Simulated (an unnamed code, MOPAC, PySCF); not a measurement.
Stepwise substitution at one centre (B CH3-NH2). All species are isolated molecules in the gas phase. Strings in code marks are SMILES.

Quantity: vertical ionisation energy (energy after one electron is removed minus that of the parent at the parent's geometry), in eV.

Level 1: frozen-core MP2/cc-pVTZ // B3LYP-D3(BJ)/def2-TZVP (unnamed code)
Level 2: minus the HOMO energy of PM6 // B3LYP-D3(BJ)/def2-TZVP (MOPAC)
Level 3: minus the HOMO energy of PM7 // B3LYP-D3(BJ)/def2-TZVP (MOPAC)

```csv
species,level 2,level 3
`CB(C)N`,10.20,10.37
```

What does level 1 give for each?


- `CB(C)N`: 10.66
